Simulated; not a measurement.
Species: Bk67+. Configuration: [Ne] 3s2 3p5 3d10 4s2 4d1 (not the ground configuration).

Calculated with a radial shooting solver on a logarithmic mesh with Libxc functionals: scalar-relativistic Kohn-Sham, BLYP, spin-polarised, spherical densities, point nucleus; open shells are filled with parallel spins first (spin-orbit coupling, left out, can overturn this in heavy ions).

Energy parts (hartree):
total: -27828.6612
kinetic: 34394.0229
electron-nucleus: -65939.2424
Hartree: 4060.8820
exchange-correlation: -344.3237

Orbitals (lengths in bohr, moments of r in powers of bohr; <r^-3> diverges for s and p1/2):
\begin{tabular}{lrrrrrr}
orbital & occ. & eigenvalue (hartree) & <r> & <r^4> & <r^-3> & <1/r> \\ \hline
1s up & 1 & -5031.754 & 0.01256 & 1.458e-07 & - & 136.2 \\
1s down & 1 & -5031.577 & 0.01256 & 1.458e-07 & - & 136.2 \\
2s up & 1 & -1091.102 & 0.05262 & 0.00001923 & - & 32.17 \\
2s down & 1 & -1090.928 & 0.05262 & 0.00001923 & - & 32.17 \\
2p up & 3 & -917.7553 & 0.04982 & 0.00001852 & 60200 & 25.94 \\
2p down & 3 & -917.5413 & 0.04982 & 0.00001852 & 60200 & 25.93 \\
3s up & 1 & -391.5389 & 0.1336 & 0.0006239 & - & 12.03 \\
3s down & 1 & -391.2040 & 0.1336 & 0.0006238 & - & 12.03 \\
3p up & 3 & -343.2821 & 0.1380 & 0.0007510 & 15730 & 10.31 \\
3p down & 2 & -342.9403 & 0.1380 & 0.0007507 & 15730 & 10.31 \\
3d up & 5 & -307.1949 & 0.1251 & 0.0005563 & 1673 & 9.504 \\
3d down & 5 & -306.8873 & 0.1250 & 0.0005558 & 1674 & 9.506 \\
4s up & 1 & -194.6107 & 0.2624 & 0.008319 & - & 5.935 \\
4s down & 1 & -194.2026 & 0.2624 & 0.008326 & - & 5.936 \\
4p up & 0 & -176.3387 & 0.2751 & 0.01031 & 5766 & 5.286 \\
4p down & 0 & -175.9310 & 0.2752 & 0.01033 & 5766 & 5.285 \\
4d up & 1 & -161.9367 & 0.2703 & 0.01012 & 615.8 & 4.929 \\
4d down & 0 & -161.5493 & 0.2703 & 0.01014 & 616.0 & 4.929 \\
5s up & 0 & -116.2805 & 0.4379 & 0.06166 & - & 3.509 \\
5s down & 0 & -116.1626 & 0.4397 & 0.06261 & - & 3.489 \\
\end{tabular}

The highest occupied level is 4d up at -4406.5 eV. The configuration is held as typed, so some empty levels lie below it. Summed over all electrons, <r^2> = 0.5968 bohr^2, which gives a Langevin (diamagnetic) susceptibility term of -0.473 x 10^-6 cm^3/mol. The density falls to 0.001 e/bohr^3 at r = 0.69 bohr. Spin moment in Bohr magnetons: 2.

The run behind this took 5.3 s of wall time on one thread (processor not recorded).
